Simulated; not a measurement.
A set of 12 reactions (hydrogenolysis), with CCSD(T)/CBS values in kJ/mol:

| reaction | ΔE |
| --- | --- |
| `CC[SiH](Cl)O[SiH3]` + H₂ → `CC[SiH2]O[SiH3]` + HCl | 99.8 |
| `[CH3][Ge]([CH3])([CH3])[CH3]` + H₂ → `[CH3][GeH]([CH3])[CH3]` + CH₄ | -33.9 |
| `[CH3][SnH2]/[CH]=C\F` + H₂ → `C=CF` + `[CH3][SnH3]` | -20.3 |
| `OC1(O)N=C1F` + H₂ → `OC1(O)C=N1` + H–F | -96.3 |
| `NC(F)(S)C=O` + H₂ → `O=CC(F)S` + NH₃ | -51.2 |
| `C[O][InH2]` + H₂ → `[InH3]` + CH₃OH | 26.4 |
| `N[SiH2]O[SiH](N)F` + H₂ → `N[SiH2]O[SiH2]N` + H–F | 146.6 |
| `[CH3][AlH][GeH2][CH3]` + H₂ → `[CH3][AlH][GeH3]` + CH₄ | -43.5 |
| `O=C[SiH2][SiH2][SiH3]` + H₂ → `[SiH3][SiH2][SiH3]` + `C=O` | -34.5 |
| `O[Si](O)(O)S` + H₂ → `O[SiH](O)S` + H₂O | 97.8 |
| `N[SiH](Br)CO` + H₂ → `OC[SiH2]Br` + NH₃ | 47.5 |
| `FB1CB1F` + H₂ → `FB1BC1` + H–F | 66.4 |

Calculated with an electronic-structure code (gas phase, PBE0-D4/def2-TZVP geometries, no zero-point term in ΔE). CBS: MP2 limit from def2 TZ/QZ plus the TZ coupled-cluster correction, frozen cores. This one scheme is used for every species. Functionals use def2-TZVPP. B3LYP here is the variant with VWN-RPA as its local correlation; programs differ in this. def2 core potentials past Kr. For Br, Ge, In, Sn outer-core shells are correlated without core-valence functions, which leaves a few kJ/mol of doubt a bond. Scalar relativity is left out up to krypton. One conformer a species, not always the lowest.

**Question.** Give the mean, mean absolute and largest difference (level minus CCSD(T)/CBS, kJ/mol) for: PBE-D4, r2SCAN-D4, PBE0-D4, B3LYP-D4, ωB97M-V, B2PLYP, PBE, PBE0, HF/def2-TZVPP, MP2/def2-TZVPP, HF/def2-QZVPP, MP2/def2-QZVPP, HF/CBS(def2), MP2/CBS(def2). (Estimate.)

**Answer.** The program gave:
```tsv
level	mean	mean absolute	largest
PBE-D4	2.9	6.4	29.5
r2SCAN-D4	5.7	8.0	27.4
PBE0-D4	-1.3	6.1	16.7
B3LYP-D4	1.9	6.1	19.5
ωB97M-V	1.3	5.6	15.3
B2PLYP	-2.0	6.0	13.7
PBE	-2.1	8.9	28.4
PBE0	-5.8	9.5	-19.1
HF/def2-TZVPP	-15.2	19.0	-35.5
MP2/def2-TZVPP	4.0	4.2	7.0
HF/def2-QZVPP	-15.3	19.0	-34.1
MP2/def2-QZVPP	4.5	4.9	8.2
HF/CBS(def2)	-15.3	19.0	-33.9
MP2/CBS(def2)	4.8	5.9	10.4
```

The largest T1 diagnostic in the set is 0.017, for `C[O][InH2]` (customary mark 0.02).

CCSD(T)/CBS is a level of theory with its own doubt, and the functionals carry their triple-zeta basis error, so these figures describe this set and don't rank the functionals.

Wall-clock times of runs on species here (2 to 17 atoms): PBE-D4/def2-TZVPP single point (33 runs), 0.1 to 9.5 s each on 2 to 4 threads, plus one NVIDIA H100 GPU for 4 of the runs; B3LYP-D4/def2-TZVPP single point (33 runs), 0.1 to 23 s each on 2 to 4 threads, plus one NVIDIA H100 GPU for 4 of the runs; PBE0-D4/def2-TZVP relaxation (33 runs), 0.15 s to 3 min each on 2 to 4 threads, plus one NVIDIA H100 GPU for 6 of the runs; PBE0-D4/def2-TZVP vibrational analysis (24 runs), 0.15 s to 5.3 min each on 2 to 4 threads, plus one NVIDIA H100 GPU for one of the runs. They ran on various AMD EPYC, Arm Neoverse and Intel Xeon processors (where recorded). Some hosts and some GPUs were shared, so the times are rough. The program was a development build.
